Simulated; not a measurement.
All-electron atom: P+ in [Ne] 3s2 3p2.

All-electron calculation, non-relativistic Kohn-Sham, exchange-only B88, spin-polarised, spherical densities, point nucleus; open shells are filled with parallel spins first. Program: a radial shooting solver on a logarithmic mesh with Libxc functionals.

Energy parts (eV):
| part | energy |
|---|---|
| total | -9261.305 |
| kinetic | 9261.305 |
| electron-nucleus | -21935.221 |
| Hartree | 4019.547 |
| exchange | -606.936 |

Orbitals (lengths in bohr, moments of r in powers of bohr; <r^-3> diverges for s and p1/2):
| orbital | occ. | eigenvalue (eV) | <r^4> | <r^-3> | <1/r> | <r^2> |
|---|---|---|---|---|---|---|
| 1s up | 1 | -2088.782 | 0.0005456 | - | 14.56 | 0.01454 |
| 1s down | 1 | -2088.532 | 0.0005454 | - | 14.57 | 0.01454 |
| 2s up | 1 | -182.3441 | 0.1942 | - | 2.805 | 0.3252 |
| 2s down | 1 | -182.0624 | 0.1927 | - | 2.805 | 0.3246 |
| 2p up | 3 | -134.0373 | 0.1936 | 62.92 | 2.707 | 0.2967 |
| 2p down | 3 | -133.6573 | 0.1911 | 62.90 | 2.707 | 0.2957 |
| 3s up | 1 | -23.3026 | 24.14 | - | 0.7481 | 3.841 |
| 3s down | 1 | -20.5330 | 25.75 | - | 0.7491 | 3.914 |
| 3p up | 2 | -14.3281 | 49.77 | 4.582 | 0.6308 | 5.335 |
| 3p down | 0 | -11.6907 | 61.55 | 4.430 | 0.6167 | 5.784 |

The highest occupied level is 3p up at -14.328 eV. Summed over all electrons, <r^2> = 20.88 bohr^2, which gives a Langevin (diamagnetic) susceptibility term of -16.5 x 10^-6 cm^3/mol. The electron density at the nucleus is 2193 e/bohr^3. The density falls to 0.001 e/bohr^3 at r = 3.84 bohr. Virial ratio -V/T = 2.00000. Spin moment in Bohr magnetons: 2.

The calculation behind this needed 0.09 s (wall time) on one thread of Arm Neoverse V2. The host was shared with other jobs.
